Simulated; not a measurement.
Reactions of CH₈OSiSn (`[CH3][SnH2][SiH2]O`).

Gas-phase electronic energies from the program, PBE0-D4/def2-TZVP geometries. CCSD(T)/CBS is the MP2 limit (def2-TZVPP, def2-QZVPP) plus CCSD(T) − MP2 in def2-TZVPP, frozen cores. This one scheme is used for every species. Functionals use def2-TZVPP. Elements past krypton have def2 core potentials. For In, Se, Sn outer-core shells are correlated without core-valence functions, which leaves a few kJ/mol of doubt a bond. Scalar relativity is left out up to krypton. Each species was taken in one conformer, which may not be the lowest.

```csv
reaction,CCSD(T)/CBS(def2) (kJ/mol)
`[CH3][SnH2][SiH2]O` + `[OH][AlH2]` → `[CH3][SnH2][O][AlH2]` + silanol,-22
`[CH3][SnH2][SiH2]O` + `N[SiH2][AlH2]` → `O[SiH2]N[SiH2][AlH2]` + `[CH3][SnH3]`,-60
`[CH3][SnH2][SiH2]O` + `[OH][AlH2]` → `O[SiH2][O][AlH2]` + `[CH3][SnH3]`,-116
`[CH3][SnH2][SiH2]O` + `C[SeH]` → `C[Se][SiH2]O` + `[CH3][SnH3]`,-49
`[CH3][SnH2][SiH2]O` + `[Cl][InH2]` → `[CH3][SnH2][SiH2][InH][Cl]` + H₂O,?
`[CH3][SnH2][SiH2]O` + `O[SiH](O)S` → `O[SiH2]S[SiH](O)O` + `[CH3][SnH3]`,-65
`[CH3][SnH2][SiH2]O` + CH₃NH₂ → `CN[SiH2]O` + `[CH3][SnH3]`,?
```

(1) Fill in the missing values. (Best estimate.)

Largest T1 diagnostic: 0.014, for `[Cl][InH2]`.

Results:

(1) Computed: `[CH3][SnH2][SiH2]O` + `[Cl][InH2]` → `[CH3][SnH2][SiH2][InH][Cl]` + H₂O: +13.2 kJ/mol; `[CH3][SnH2][SiH2]O` + CH₃NH₂ → `CN[SiH2]O` + `[CH3][SnH3]`: -49.4 kJ/mol.

Wall times of runs on species here (3 to 13 atoms): PBE0-D4/def2-TZVPP single point (17 runs), 0.2 to 4.7 s each on 2 to 4 threads, plus one NVIDIA H100 GPU for 2 of the runs; PBE0-D4/def2-TZVP vibrational analysis (12 runs), 0.8 s to 2.5 min each on 2 to 4 threads, plus one NVIDIA H100 GPU for one of the runs. They ran on various AMD EPYC and Arm Neoverse processors (where recorded). Some hosts and some GPUs were shared with other jobs. The program was a development build.
